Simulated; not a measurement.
The numbers below are computed, except where a source is named.
All-electron atom: the actinium ion Ac84+ in [He] 2s2 2p1 (the NIST ground configuration). Code: a radial shooting solver on a logarithmic mesh with Libxc functionals. Model: scalar-relativistic Kohn-Sham, SCAN, spin-polarised, spherical densities, finite nucleus; open shells are filled with parallel spins first (spin-orbit coupling, left out, can overturn this in heavy ions); meta-GGA in the generalised Kohn-Sham scheme; Fermi nuclear charge, rms radius 5.6697 fm.

Unscreened Slater integrals over Kohn-Sham orbitals (hartree). They are taken over the spin-up orbitals.

integral,value
"F0(2p,2p)",17.114
"F2(2p,2p)",8.0866
"F0(2p,2s)",16.138
"G1(2p,2s)",9.3034
"F0(2p,1s)",23.337
"G1(2p,1s)",4.5618
"F0(2s,2s)",15.554
"F0(2s,1s)",22.212
"G0(2s,1s)",2.4317
"F0(1s,1s)",67.080

Derived for the open shells (J is the average intra-shell exchange parameter used in DFT+U). 2p: J = F2/5 = 1.617 hartree.

The calculation behind this took 0.11 s (wall time) on one thread (processor not recorded).
